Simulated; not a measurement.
A set of 12 reactions (isomerisation), with CCSD(T)/CBS values in kJ/mol:

| reaction | ΔE |
| --- | --- |
| `C1=[CH][AlH][CH2]O1` → `C=[C]1[O][Al]1[CH3]` | -31.9 |
| `CO[Si]Br` → `O=C[SiH2]Br` | 101.2 |
| `C=C(C)C(N)=O` → `COCCC#N` | 94.2 |
| `CB(C)O` → `CBCO` | 247.6 |
| `C=NC[SiH3]` → `C[SiH2]C=N` | -54.8 |
| `C=C=NC` → `CN1C=C1` | 218.0 |
| `S[SiH]1C[SiH2]1` → `[SiH3][SiH]1CS1` | -11.7 |
| `C[N]1[SiH2][Al]1[CH3]` → `C=C([SiH3])[NH][AlH2]` | 41.7 |
| `CB(F)O[SiH3]` → `OBC(F)[SiH3]` | 355.6 |
| `[SiH3]C[AsH][SiH3]` → `C[SiH2][SiH2][AsH2]` | -36.6 |
| `COC1=N[SiH]1C` → `N=CC(O)=C[SiH3]` | 8.0 |
| `BO[SiH3]` → `OB[SiH3]` | 104.2 |

Program: an electronic-structure code. Geometries: PBE0-D4/def2-TZVP. ΔE: electronic, gas phase. CCSD(T)/CBS adds triple-zeta CCSD(T) − MP2 to the extrapolated MP2 energy (def2 sets, frozen cores). Functionals use def2-TZVPP. B3LYP here is the variant with VWN-RPA as its local correlation; programs differ in this. For As, Br outer-core shells are correlated without core-valence functions, which leaves a few kJ/mol of doubt a bond. Scalar relativity is left out up to krypton. Each species was taken in one conformer, which may not be the lowest.

Give the mean, mean absolute and largest difference (level minus CCSD(T)/CBS, kJ/mol) for: PBE-D4, PBE0-D4, ωB97X-V, B2PLYP, PBE, r2SCAN, PBE0, B3LYP, MP2/def2-TZVPP, SCS-MP2/def2-TZVPP, CCSD/def2-TZVPP, HF/def2-QZVPP, MP2/def2-QZVPP, CCSD/CBS(def2). (Estimate.)

The program gave:
| level | mean | mean absolute | largest |
| --- | --- | --- | --- |
| PBE-D4 | -0.7 | 11.8 | -28.2 |
| PBE0-D4 | 2.2 | 10.3 | 21.8 |
| ωB97X-V | 0.3 | 5.8 | 13.0 |
| B2PLYP | 2.3 | 3.2 | 21.3 |
| PBE | -0.9 | 12.0 | -27.0 |
| r2SCAN | 3.6 | 8.3 | 24.3 |
| PBE0 | 2.1 | 10.3 | 19.9 |
| B3LYP | 1.4 | 6.2 | 29.1 |
| MP2/def2-TZVPP | 3.5 | 5.8 | 11.0 |
| SCS-MP2/def2-TZVPP | 0.6 | 6.4 | -18.2 |
| CCSD/def2-TZVPP | 0.5 | 3.3 | -12.1 |
| HF/def2-QZVPP | 3.2 | 16.8 | 37.0 |
| MP2/def2-QZVPP | 3.6 | 5.5 | 12.2 |
| CCSD/CBS(def2) | 0.4 | 1.7 | -4.5 |

The largest T1 diagnostic in the set is 0.016, for `C=[C]1[O][Al]1[CH3]` (customary mark 0.02).

CCSD(T)/CBS is a level of theory with its own doubt, and the functionals carry their triple-zeta basis error, so these figures describe this set and don't rank the functionals.

Wall-clock times of runs on species here (7 to 13 atoms): PBE-D4/def2-TZVPP single point (24 runs), 0.95 to 3.9 s each; PBE0-D4/def2-TZVPP single point (24 runs), 1 to 6 s each; wB97X-V/def2-TZVPP single point (24 runs), 2.8 to 14 s each; PBE0-D4/def2-TZVP relaxation (24 runs), 10 to 89 s each; PBE0-D4/def2-TZVP vibrational analysis (18 runs), 25 s to 4.1 min each; CCSD(T)/def2-TZVPP single point (24 runs), 11 s to 16 min each. They ran on 2 to 4 threads of various AMD EPYC, Arm Neoverse and Intel Xeon processors (where recorded). Some hosts were shared with other jobs. The program was a development build.
